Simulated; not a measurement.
Relaxation of [Ta(O)F2]+ (intended: SMILES [O]=[Ta+]([F])[F]; all coordinates scaled by 0.88). Method: B3LYP (VWN5)/def2-TZVP with def2 ECPs, restricted.

Input:
```yaml
crystal:
  periodic: [false, false, false]
  atoms:
    - { symbol: Ta, position_ang: [0.2421, 0.4534, 0.1729] }
    - { symbol: O, position_ang: [1.2909, -0.5609, -0.3267] }
    - { symbol: F, position_ang: [-0.685, -0.4323, 1.2424] }
    - { symbol: F, position_ang: [-0.848, 0.5398, -1.0886] }
basis:
  gaussian: { orbitals: def2-TZVP }
hamiltonian:
  xc: b3lyp5
total_charge: 1
magnetization:
  spin_polarized: false
relax:
  f_tol: 0.004
  max_steps: 150
  escape_saddle: false
```

Output:

```
[...]
integrals: 0.05 GiB planned
837 factors; their error is unknown
mean field: 0.45 GiB planned
mean field evaluation 1: about -8999.4837 eV, gradient 1.4e2 eV
mean field evaluation 2: about -8766.2821 eV, gradient 3.4e2 eV
mean field evaluation 4: about -9019.8306 eV, gradient 6.2e1 eV
mean field evaluation 8: about -9025.7864 eV, gradient 1.5e-1 eV
mean field evaluation 16: about -9025.8146 eV, gradient 3.6e-4 eV
mean field -9025.81457179 eV, -331.6925675966 hartree, gradient 9.5e-6 eV, S^2 0.000000; 0 other end points of the search recorded, 0 dependent functions left out
the calculation of the forces begins
reference -9025.81477742 eV, -331.6925751530 hartree; 19, 19 occupied and 114, 114 virtual orbitals, 837 factors
relax step   1: F+E_penalty+E_count = -9025.81457179 eV  Δ(F+E_penalty+E_count) = +0.000e0 eV  max|allowed force component| = 1.358e1 eV/Å  Δτ_max = 0.0000 Å  (30 SCF iters, accepted)
these checks for a lower state are left out or cut short: starts, cluster_reference, orbital_swaps, neighbouring_geometries, increment
integrals: 0.05 GiB planned
837 factors; their error is unknown
mean field: 0.44 GiB planned
mean field -9027.97097736 eV, -331.7718140394 hartree, gradient 2.5e-5 eV, S^2 0.000000; 0 other end points of the search recorded, 0 dependent functions left out
the calculation of the forces begins
reference -9027.97119071 eV, -331.7718218799 hartree; 19, 19 occupied and 114, 114 virtual orbitals, 837 factors
relax step   2: F+E_penalty+E_count = -9027.97097736 eV  Δ(F+E_penalty+E_count) = -2.156e0 eV  max|allowed force component| = 7.977e-1 eV/Å  Δτ_max = 0.1314 Å  (36 SCF iters, accepted)
these checks for a lower state are left out or cut short: starts, cluster_reference, orbital_swaps, neighbouring_geometries, increment
integrals: 0.05 GiB planned
837 factors; their error is unknown
mean field: 0.43 GiB planned
mean field evaluation 32: about -9028.0393 eV, gradient 8.0e-5 eV
mean field -9028.03933571 eV, -331.7743261625 hartree, gradient 1.8e-5 eV, S^2 0.000000; 0 other end points of the search recorded, 0 dependent functions left out
the calculation of the forces begins
reference -9028.03954963 eV, -331.7743340240 hartree; 19, 19 occupied and 114, 114 virtual orbitals, 837 factors
relax step   3: F+E_penalty+E_count = -9028.03933571 eV  Δ(F+E_penalty+E_count) = -6.836e-2 eV  max|allowed force component| = 1.930e-1 eV/Å  Δτ_max = 0.0884 Å  (37 SCF iters, accepted)
these checks for a lower state are left out or cut short: starts, cluster_reference, orbital_swaps, neighbouring_geometries, increment
integrals: 0.05 GiB planned
837 factors; their error is unknown
mean field: 0.43 GiB planned
mean field -9028.04054676 eV, -331.7743706679 hartree, gradient 1.4e-5 eV, S^2 0.000000; 0 other end points of the search recorded, 0 dependent functions left out
the calculation of the forces begins
reference -9028.04076054 eV, -331.7743785241 hartree; 19, 19 occupied and 114, 114 virtual orbitals, 837 factors
relax step   4: F+E_penalty+E_count = -9028.04054676 eV  Δ(F+E_penalty+E_count) = -1.211e-3 eV  max|allowed force component| = 4.693e-2 eV/Å  Δτ_max = 0.0109 Å  (33 SCF iters, accepted)
these checks for a lower state are left out or cut short: starts, cluster_reference, orbital_swaps, neighbouring_geometries, increment
integrals: 0.05 GiB planned
837 factors; their error is unknown
mean field: 0.43 GiB planned
mean field -9028.04057207 eV, -331.7743715979 hartree, gradient 1.4e-5 eV, S^2 0.000000; 0 other end points of the search recorded, 0 dependent functions left out
the calculation of the forces begins
reference -9028.04078580 eV, -331.7743794522 hartree; 19, 19 occupied and 114, 114 virtual orbitals, 837 factors
relax step   5: F+E_penalty+E_count = -9028.04057207 eV  Δ(F+E_penalty+E_count) = -2.531e-5 eV  max|allowed force component| = 3.791e-2 eV/Å  Δτ_max = 0.0050 Å  (33 SCF iters, accepted)
these checks for a lower state are left out or cut short: starts, cluster_reference, orbital_swaps, neighbouring_geometries, increment
integrals: 0.05 GiB planned
837 factors; their error is unknown
mean field: 0.43 GiB planned
mean field -9028.04061060 eV, -331.7743730138 hartree, gradient 1.6e-5 eV, S^2 0.000000; 0 other end points of the search recorded, 0 dependent functions left out
the calculation of the forces begins
reference -9028.04082433 eV, -331.7743808684 hartree; 19, 19 occupied and 114, 114 virtual orbitals, 837 factors
relax step   6: F+E_penalty+E_count = -9028.04061060 eV  Δ(F+E_penalty+E_count) = -3.853e-5 eV  max|allowed force component| = 1.021e-3 eV/Å  Δτ_max = 0.0024 Å  (33 SCF iters, accepted)
integrals: 0.05 GiB planned
837 factors; their error is unknown
mean field: 0.43 GiB planned
mean field evaluation 64: about -9027.8587 eV, gradient 9.5e0 eV
mean field -9028.04061060 eV, -331.7743730138 hartree, gradient 2.3e-5 eV, S^2 0.000000; 1 other end points of the search recorded, 0 dependent functions left out
the calculation of the forces begins
reference -9028.04082433 eV, -331.7743808684 hartree; 19, 19 occupied and 114, 114 virtual orbitals, 837 factors
Total energy: -9028.04082433 eV, -331.7743808684 hartree
Atom 0 at     0.196090     0.443108     0.171164 Å, force     0.000379    -0.001021    -0.000473 eV/Å
Atom 1 at     1.412026    -0.601823    -0.350970 Å, force     0.000736     0.000287     0.000108 eV/Å
Atom 2 at    -0.707596    -0.491255     1.456834 Å, force    -0.000537     0.000365     0.000156 eV/Å
Atom 3 at    -0.900520     0.649970    -1.277028 Å, force    -0.000577     0.000369     0.000209 eV/Å
Dipole moment:     0.229514     0.967380     0.387671 e Å
```

Vibrations at the relaxed geometry, end of the output:

```
these checks for a lower state are left out or cut short: stability, starts, cluster_reference, orbital_swaps, neighbouring_geometries, increment
integrals: 0.05 GiB planned
837 factors; their error is unknown
mean field: 0.43 GiB planned
mean field -9028.04045367 eV, -331.7743672469 hartree, gradient 1.3e-6 eV, S^2 0.000000; 0 other end points of the search recorded, 0 dependent functions left out
the calculation of the forces begins
reference -9028.04066729 eV, -331.7743750971 hartree; 19, 19 occupied and 114, 114 virtual orbitals, 837 factors
Total energy: -9028.04073981 eV, -331.7743777624 hartree
Atom 0 at     0.196090     0.443108     0.171164 Å, force     0.000592    -0.000951    -0.000813 eV/Å
Atom 1 at     1.412026    -0.601823    -0.350970 Å, force     0.000991     0.000155     0.000379 eV/Å
Atom 2 at    -0.707596    -0.491255     1.456834 Å, force    -0.000628     0.000180     0.000383 eV/Å
Atom 3 at    -0.900520     0.649970    -1.277028 Å, force    -0.000955     0.000616     0.000052 eV/Å
Dipole moment:     0.229514     0.967380     0.387671 e Å
Vibrations: 168.78 246.21 285.64 746.63 757.67 1064.57 cm⁻¹, zero-point energy 0.202683 eV
```

Outcome: the intended bonds are there; minimum. Spin–orbit coupling is left out, which matters for heavy atoms. Bonds are judged by distance (1.2 times the sum of covalent radii, 1.32 for bridging hydrogen, 1.5 where pieces are held stiffly; atoms across a flat four-ring of two O, N, S or halogen bridges, and doubly bridged s-block atoms, are not joined).
